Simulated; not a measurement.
Ideal-gas functions of `O[SiH2]OBF` at 400 K and 1 bar, from a frequency run at PBE0-D4/def2-TZVP.

Molar mass 93.93 g/mol, point group C1 (symmetry number 1), electronic degeneracy 1, moments of inertia 39.813, 272.416, 304.819 u Å². Harmonic wavenumbers (cm⁻¹, unscaled): 52, 97, 101, 242, 321, 453, 641, 769, 815, 851, 907, 925, 953, 978, 1108, 1234, 1452, 2242, 2287, 2627, 3931.

Use S(trans) = R[1.5 ln M + 2.5 ln T − 1.1517]; rotational temperatures θ = 24.2544 K / I; S(rot) = R[ln(√π/σ · √(T³/θAθBθC)) + 1.5]; for each mode x = 1.438777 ν̃/T, S = R[x/(eˣ − 1) − ln(1 − e⁻ˣ)] and H = RT x/(eˣ − 1); 1 cm⁻¹ = 0.0119627 kJ/mol; R = 8.31446 J/(mol·K).

Q: By hand: the entropy, in J/(mol·K).

A: Translation 171.6. Rotation: θ = 0.6092, 0.089, 0.0796 K, giving 114.6. Vibration, mode by mode: 22.27, 17.11, 16.78, 9.73, 7.57, 5.12, 3.00, 2.08, 1.83, 1.65, 1.40, 1.33, 1.23, 1.14, 0.78, 0.54, 0.28, 0.02, 0.02, 0.01, 0.00, in all 93.9. Electronic 0.0. Sum 380.1 J/(mol·K).

Q: By hand: H − E and G − E in kJ/mol, counted from the electronic energy.

A: Zero-point energy ½ × 22986 × 0.0119627 = 137.5; thermal vibration 18.4; translation, rotation and pV give 4 RT = 13.3. H − E = 169.2 kJ/mol, and G − E = 169.2 − 400 × 380.1/1000 = 17.2 kJ/mol.

Vibration gives 25 % of the entropy, 56.2 J/(mol·K) of it from the modes under 150 cm⁻¹: soft modes count most, and the harmonic formula is weakest for them. The sum counts one conformer and one mirror image; others add a mixing term.

Wall times of runs on this molecule (9 atoms): PBE0-D4/def2-TZVP relaxation, 71 s; PBE0-D4/def2-TZVP vibrational analysis, 2.6 min. They ran on 2 threads of Arm Neoverse V1. The hosts were shared with other jobs. The program was a development build.
